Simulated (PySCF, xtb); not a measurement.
1-fluorosilolane (C4H9FSi), SMILES F[SiH]1CCCC1. The values are those of a single conformer.

Harmonic wavenumbers (cm⁻¹) from GFN2-xTB in xtb 6.7.1 at its own minimum, in rising order: 88, 172, 227, 263, 400, 503, 574, 636, 693, 726, 739, 797, 837, 896, 926, 961, 1027, 1055, 1105, 1127, 1201, 1214, 1272, 1281, 1324, 1337, 1475, 1480, 1497, 1506, 2346, 2962, 2968, 2980, 2982, 2987, 2992, 3012, 3016.

What does B3LYP-D3(BJ)/def2-SVP in PySCF give at its own minimum? (The exact figures need the calculation; the answer reports its results.)

78, 214, 263, 283, 430, 497, 607, 668, 699, 741, 797, 842, 861, 888, 913, 933, 955, 1038, 1047, 1101, 1177, 1212, 1272, 1273, 1331, 1347, 1418, 1423, 1467, 1477, 2236, 3022, 3026, 3033, 3039, 3077, 3082, 3107, 3108. Paired by order, the mean absolute difference is 39 cm⁻¹ and the zero-point energies are 76.6 and 77.2 kcal/mol.
